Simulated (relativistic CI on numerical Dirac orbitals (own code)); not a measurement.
Electric-dipole transitions in Hs XCVIII

Method of calculation: Dirac-Coulomb-Breit CI, orbitals from a KLI potential per configuration, a model potential for QED, unscaled Slater integrals (own radial code, finite nucleus).

Configuration list (outside the closed core [Ne]): 3s, 3p, 3d, 4s, 4p, 4d, 4f, 5s, 5p, 5d, 5f, 5g, 6s, 6p, 6d, 7s, 7p. Levels of other configurations are missing.

| λ vac (nm) | Lower | Upper | A (s⁻¹) | E lower (eV) | E upper (eV) |
| --- | --- | --- | --- | --- | --- |
| 0.12068 | 3p ²P°3/2 [3] | 5d ²D5/2 [17] | 3.31e+14 | 2803.1 | 13076.9 |
| 0.12396 | 3d ²D3/2 [4] | 5f ²F°5/2 [18] | 4.60e+14 | 3101.0 | 13102.8 |
| 0.12952 | 3d ²D5/2 [5] | 5f ²F°7/2 [19] | 4.42e+14 | 3577.0 | 13149.7 |
| 0.12978 | 3p ²P°1/2 [2] | 4d ²D3/2 [9] | 3.64e+14 | 294.8 | 9848.2 |
| 0.14229 | 3s ²S1/2 [1] | 4p ²P°1/2 [7] | 4.54e+14 | 0.0 | 8713.2 |
| 0.17099 | 3p ²P°3/2 [3] | 4d ²D5/2 [10] | 6.29e+14 | 2803.1 | 10054.0 |
| 0.17599 | 3p ²P°3/2 [3] | 4d ²D3/2 [9] | 1.18e+14 | 2803.1 | 9848.2 |
| 0.17701 | 3d ²D3/2 [4] | 4f ²F°5/2 [11] | 1.29e+15 | 3101.0 | 10105.5 |
| 0.18731 | 3d ²D5/2 [5] | 4f ²F°7/2 [12] | 1.29e+15 | 3577.0 | 10196.3 |
| 0.18991 | 3d ²D5/2 [5] | 4f ²F°5/2 [11] | 8.42e+13 | 3577.0 | 10105.5 |
| 0.21407 | 3p ²P°3/2 [3] | 4s ²S1/2 [6] | 4.09e+14 | 2803.1 | 8594.8 |
| 0.22092 | 3d ²D3/2 [4] | 4p ²P°1/2 [7] | 1.53e+14 | 3101.0 | 8713.2 |
| 0.24871 | 4p ²P°3/2 [8] | 6d ²D5/2 [26] | 7.84e+13 | 9735.7 | 14720.9 |
| 0.32533 | 4s ²S1/2 [6] | 5p ²P°1/2 [14] | 9.62e+13 | 8594.8 | 12405.8 |
| 0.37108 | 4p ²P°3/2 [8] | 5d ²D5/2 [17] | 1.23e+14 | 9735.7 | 13076.9 |
| 0.38094 | 4d ²D3/2 [9] | 5f ²F°5/2 [18] | 2.25e+14 | 9848.2 | 13102.8 |
| 0.40050 | 4d ²D5/2 [10] | 5f ²F°7/2 [19] | 2.38e+14 | 10054.0 | 13149.7 |
| 0.40684 | 4f ²F°5/2 [11] | 5g ²G7/2 [20] | 3.90e+14 | 10105.5 | 13153.0 |
| 0.41549 | 4f ²F°7/2 [12] | 5g ²G9/2 [21] | 3.92e+14 | 10196.3 | 13180.4 |
| 0.43318 | 4d ²D5/2 [10] | 5p ²P°3/2 [15] | 2.97e+13 | 10054.0 | 12916.1 |
| 0.44181 | 3p ²P°1/2 [2] | 3d ²D3/2 [4] | 6.98e+13 | 294.8 | 3101.0 |
| 0.44231 | 3s ²S1/2 [1] | 3p ²P°3/2 [3] | 9.38e+13 | 0.0 | 2803.1 |
| 0.47471 | 4p ²P°3/2 [8] | 5s ²S1/2 [13] | 1.30e+14 | 9735.7 | 12347.5 |
| 0.48476 | 4d ²D3/2 [9] | 5p ²P°1/2 [14] | 7.08e+13 | 9848.2 | 12405.8 |
| 0.68699 | 5p ²P°3/2 [15] | 6d ²D5/2 [26] | 3.51e+13 | 12916.1 | 14720.9 |
| 0.79895 | 5d ²D5/2 [17] | 6p ²P°3/2 [24] | 1.45e+13 | 13076.9 | 14628.7 |
| 0.89188 | 5p ²P°3/2 [15] | 6s ²S1/2 [22] | 5.04e+13 | 12916.1 | 14306.3 |
| 0.90626 | 5d ²D3/2 [16] | 6p ²P°1/2 [23] | 3.23e+13 | 12970.9 | 14339.0 |
| 1.0866 | 4s ²S1/2 [6] | 4p ²P°3/2 [8] | 2.20e+13 | 8594.8 | 9735.7 |
| 1.0925 | 4p ²P°1/2 [7] | 4d ²D3/2 [9] | 1.97e+13 | 8713.2 | 9848.2 |
| 1.3293 | 6d ²D5/2 [26] | 7p ²P°3/2 [29] | 7.43e+12 | 14720.9 | 15653.6 |
| 1.5028 | 6p ²P°3/2 [24] | 7s ²S1/2 [27] | 2.26e+13 | 14628.7 | 15453.7 |
| 1.5226 | 6d ²D3/2 [25] | 7p ²P°1/2 [28] | 1.57e+13 | 14659.5 | 15473.8 |
| 1.6021 | 3p ²P°3/2 [3] | 3d ²D5/2 [5] | 1.94e+12 | 2803.1 | 3577.0 |
| 2.1805 | 5s ²S1/2 [13] | 5p ²P°3/2 [15] | 7.01e+12 | 12347.5 | 12916.1 |
| 2.1940 | 5p ²P°1/2 [14] | 5d ²D3/2 [16] | 6.67e+12 | 12405.8 | 12970.9 |
| 3.8453 | 6s ²S1/2 [22] | 6p ²P°3/2 [24] | 2.74e+12 | 14306.3 | 14628.7 |
| 3.8679 | 6p ²P°1/2 [23] | 6d ²D3/2 [25] | 2.68e+12 | 14339.0 | 14659.5 |
| 3.8961 | 4p ²P°3/2 [8] | 4d ²D5/2 [10] | 5.78e+11 | 9735.7 | 10054.0 |
| 4.8182 | 4d ²D3/2 [9] | 4f ²F°5/2 [11] | 1.85e+11 | 9848.2 | 10105.5 |
| 6.2023 | 7s ²S1/2 [27] | 7p ²P°3/2 [29] | 1.23e+12 | 15453.7 | 15653.6 |
| 7.7128 | 5p ²P°3/2 [15] | 5d ²D5/2 [17] | 2.05e+11 | 12916.1 | 13076.9 |
| 9.3992 | 5d ²D3/2 [16] | 5f ²F°5/2 [18] | 8.89e+10 | 12970.9 | 13102.8 |
| 13.452 | 6p ²P°3/2 [24] | 6d ²D5/2 [26] | 8.53e+10 | 14628.7 | 14720.9 |
| 17.038 | 5d ²D5/2 [17] | 5f ²F°7/2 [19] | 1.61e+10 | 13076.9 | 13149.7 |

Terms are leading LS components. Brackets give the number of a level in order of energy, since labels repeat. The list gives strong lines, with weight on those to low levels, without lines whose two gauges differ by over a factor of 2.5. Levels whose partners in the same complex of configurations lie outside the list can be far off, and so can their lines. Rates are taken at the computed energies, electric ones in the length gauge.

At this charge energies of transitions that change n are usually good to better than 1 %, and those within a shell (Δn = 0) to a few per cent.

Problem. From the table, what is the radiative lifetime of 5d ²D5/2?

Solution. The listed rates from this level add up to about 4.55e+14 s⁻¹, 97 % of its decay; with all channels τ = 2.14e-15 s.

The calculation behind this took 1.1 s (wall time) on one thread (processor not recorded).
